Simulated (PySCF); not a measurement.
C$_{2}$H$_{8}$BF$_{2}$N (SMILES CNC.FBF), singlet, geometry from GFN2-xTB; PBE0/6-31G, IEF-PCM(acetonitrile) (PySCF).

Here is a job for PySCF.
```python
from pyscf import gto, scf, dft, solvent

mol = gto.M(
    atom='''
B     0.15821246   -0.61014350   -0.82782184
H    -0.35060432   -1.66559223   -1.02874659
F     1.44487790   -0.67256169   -0.36845431
F     0.02989982    0.28299148   -1.86135234
C    -0.07447018    1.43835263    0.73740554
N    -0.68698896    0.14587352    0.42710144
C    -0.78629531   -0.70449773    1.60920414
H    -0.64192902    1.97129702    1.50247088
H     0.94088996    1.26320988    1.08782584
H    -0.02604053    2.03435536   -0.17094511
H    -1.61372686    0.30790033    0.03719496
H    -1.32221239   -0.20036140    2.41608503
H     0.22142675   -0.94910390    1.94084687
H    -1.29834990   -1.62909953    1.35326883
''',
    basis='6-31g',
    verbose=4,
)

mf = dft.RKS(mol)
mf.xc = 'pbe0'
mf = mf.PCM()
mf.with_solvent.method = 'IEF-PCM'
mf.with_solvent.eps = 35.688
mf.with_solvent.vdw_scale = 1.1
mf.kernel()
```

Output, abridged:

```
PySCF version 2.14.0

[INPUT] verbose = 4
[INPUT] num. atoms = 14
[INPUT] num. electrons = 50
[INPUT] charge = 0
[INPUT] spin (= nelec alpha-beta = 2S) = 0
[INPUT] symmetry False subgroup None
[INPUT] Mole.unit = angstrom
[INPUT] Symbol           X                Y                Z      unit          X                Y                Z       unit  Magmom
[...]
nuclear repulsion = 264.690490442695
number of shells = 46
number of NR pGTOs = 164
number of NR cGTOs = 70
basis = 6-31g
ecp = {}

******** <class 'pyscf.solvent._attach_solvent.PCMRKS'> ********
method = PCMRKS
initial guess = minao
damping factor = 0
level_shift factor = 0
DIIS = <class 'pyscf.scf.diis.CDIIS'>
diis_start_cycle = 1
diis_space = 8
diis_damp = 0
SCF conv_tol = 1e-09
SCF conv_tol_grad = None
SCF max_cycles = 50
direct_scf = True
direct_scf_tol = 1e-13
XC library pyscf.dft.libxc version 7.1.2
    S. Lehtola, C. Steigemann, M. J. T. Oliveira, and M. A. L. Marques,  SoftwareX 7, 1–5 (2018)
XC functionals = pbe0
    C. Adamo and V. Barone,  J. Chem. Phys. 110, 6158 (1999)
    M. Ernzerhof and G. E. Scuseria,  J. Chem. Phys. 110, 5029 (1999)
radial grids:
    Treutler-Ahlrichs [JCP 102, 346 (1995); DOI:10.1063/1.469408] (M4) radial grids

becke partition: Becke, JCP 88, 2547 (1988); DOI:10.1063/1.454033
pruning grids: <function nwchem_prune>
grids dens level: 3
symmetrized grids: False
atomic radii adjust function: <function treutler_atomic_radii_adjust>
small_rho_cutoff = 0
******** <class 'pyscf.solvent.pcm.PCM'> (In testing) ********

WARN: PCM is an experimental feature. It is still in testing.
Features and APIs may be changed in the future.

lebedev_order = 29 (302 grids per sphere)
eps = 35.688
frozen = False
Set gradient conv threshold to 3.16228e-05
Initial guess from minao.
tot grids = 163176
PCM E_diel = -0.000963445392841025
Solvent Energy = -0.000963445392841025
init E= -360.444235004435
[...]
PCM E_diel = -0.0341015312477257
Solvent Energy = -0.0341015312477257
cycle= 1 E= -359.905382605617  delta_E= 0.539  |g|= 0.709  |ddm|= 3.12
[...]
PCM E_diel = -0.0211493873623459
Solvent Energy = -0.0211493873623459
cycle= 2 E= -359.852464665762  delta_E= 0.0529  |g|= 0.94  |ddm|= 1.29
[...]
PCM E_diel = -0.0269287402133518
Solvent Energy = -0.0269287402133518
cycle= 3 E= -359.989494787325  delta_E= -0.137  |g|= 0.0379  |ddm|= 0.705
[...]
PCM E_diel = -0.026890004744528
Solvent Energy = -0.026890004744528
cycle= 4 E= -359.989722332652  delta_E= -0.000228  |g|= 0.0238  |ddm|= 0.0541
[...]
PCM E_diel = -0.026973398119611
Solvent Energy = -0.026973398119611
cycle= 5 E= -359.989851318507  delta_E= -0.000129  |g|= 0.00379  |ddm|= 0.0225
[...]
PCM E_diel = -0.0269611344574877
Solvent Energy = -0.0269611344574877
cycle= 6 E= -359.989854498367  delta_E= -3.18e-06  |g|= 0.00114  |ddm|= 0.0039
[...]
PCM E_diel = -0.0269567724664286
Solvent Energy = -0.0269567724664286
cycle= 7 E= -359.98985479699  delta_E= -2.99e-07  |g|= 0.000219  |ddm|= 0.00109
[...]
PCM E_diel = -0.0269587366954847
Solvent Energy = -0.0269587366954847
cycle= 8 E= -359.989854810865  delta_E= -1.39e-08  |g|= 1.82e-05  |ddm|= 0.000274
[...]
PCM E_diel = -0.0269588747544675
Solvent Energy = -0.0269588747544675
cycle= 9 E= -359.989854810983  delta_E= -1.18e-10  |g|= 4.14e-06  |ddm|= 6.21e-05
[...]
PCM E_diel = -0.0269588789533412
Solvent Energy = -0.0269588789533412
Extra cycle  E= -359.989854810985  delta_E= -1.36e-12  |g|= 5.31e-06  |ddm|= 8.41e-06
converged SCF energy = -359.989854810985
```
